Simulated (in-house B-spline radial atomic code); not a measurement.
## Binding energies in Fm II (Fm+)

NIST's tabulated ground configuration is [Rn] 5f12 7s1; each binding energy is the energy of the ion with one electron taken from that subshell, relaxed, less that of the parent. All numbers are computed (Dirac-Hartree-Fock, average of configuration; Fermi nucleus of rms radius 5.88517 fm) with a B-spline radial code for spherical atoms, not measured. Energies include first-order Breit, QED and recoil terms.

```json
{"subshell": "2p1/2", "X-ray name": "L2", "binding energy (eV)": "26652.4", "-ε (eV)": "26876.0", "relaxation (eV)": "77.1"}
{"subshell": "2p3/2", "X-ray name": "L3", "binding energy (eV)": "20877.7", "-ε (eV)": "21024.1", "relaxation (eV)": "69.1"}
{"subshell": "3p1/2", "X-ray name": "M2", "binding energy (eV)": "6796.3", "-ε (eV)": "6871.2", "relaxation (eV)": "43.8"}
{"subshell": "3p3/2", "X-ray name": "M3", "binding energy (eV)": "5426.3", "-ε (eV)": "5481.4", "relaxation (eV)": "39.3"}
{"subshell": "3d3/2", "X-ray name": "M4", "binding energy (eV)": "4765.8", "-ε (eV)": "4820.7", "relaxation (eV)": "43.4"}
{"subshell": "3d5/2", "X-ray name": "M5", "binding energy (eV)": "4505.4", "-ε (eV)": "4555.4", "relaxation (eV)": "42.0"}
{"subshell": "4p3/2", "X-ray name": "N3", "binding energy (eV)": "1395.4", "-ε (eV)": "1418.5", "relaxation (eV)": "19.7"}
{"subshell": "4d3/2", "X-ray name": "N4", "binding energy (eV)": "1082.7", "-ε (eV)": "1104.8", "relaxation (eV)": "20.1"}
{"subshell": "4d5/2", "X-ray name": "N5", "binding energy (eV)": "1016.1", "-ε (eV)": "1036.6", "relaxation (eV)": "19.5"}
{"subshell": "5p1/2", "X-ray name": "O2", "binding energy (eV)": "384.6", "-ε (eV)": "396.4", "relaxation (eV)": "10.0"}
{"subshell": "5p3/2", "X-ray name": "O3", "binding energy (eV)": "289.5", "-ε (eV)": "298.6", "relaxation (eV)": "8.4"}
{"subshell": "5d3/2", "X-ray name": "O4", "binding energy (eV)": "165.4", "-ε (eV)": "173.1", "relaxation (eV)": "7.4"}
{"subshell": "5d5/2", "X-ray name": "O5", "binding energy (eV)": "151.1", "-ε (eV)": "158.2", "relaxation (eV)": "7.0"}
{"subshell": "6p1/2", "X-ray name": "P2", "binding energy (eV)": "48.36", "-ε (eV)": "50.78", "relaxation (eV)": "2.14"}
{"subshell": "6p3/2", "X-ray name": "P3", "binding energy (eV)": "33", "-ε (eV)": "34.44", "relaxation (eV)": "1.38"}
{"subshell": "5f", "X-ray name": "-", "binding energy (eV)": "15.13", "-ε (eV)": "19.05", "relaxation (eV)": "4.07"}
{"subshell": "7s", "X-ray name": "-", "binding energy (eV)": "11.53", "-ε (eV)": "11.62", "relaxation (eV)": "0.05"}
```

Relaxation = -ε minus the binding energy without Breit, QED and recoil terms.

Emission lines follow as differences of binding energies, with λ = 12398.42 eV·Å / E:

```
 line          holes  energy (eV)  wavelength (Å)
L3-M5  2p3/2 → 3d5/2      16372.3         0.75728
L2-M4  2p1/2 → 3d3/2      21886.6         0.56648
L2-N4  2p1/2 → 4d3/2      25569.7         0.48489
```

Question: What does it cost to remove both a 2p3/2 and a 5p1/2 electron?

Answer: 21290 eV, which is 27.98 eV more than the two single binding energies together.

Question: What does it cost to remove both a 2p1/2 and a 4p3/2 electron?

Answer: 28104 eV, which is 56.28 eV more than the two single binding energies together.

Question: What does it cost to remove both a 4p3/2 and a 4d5/2 electron?

Answer: 2445.3 eV, which is 33.79 eV more than the two single binding energies together.

Run times: 40 timed runs behind this needed 2.3 to 4.1 s of wall time each (median 3 s), on one thread (processor not recorded).
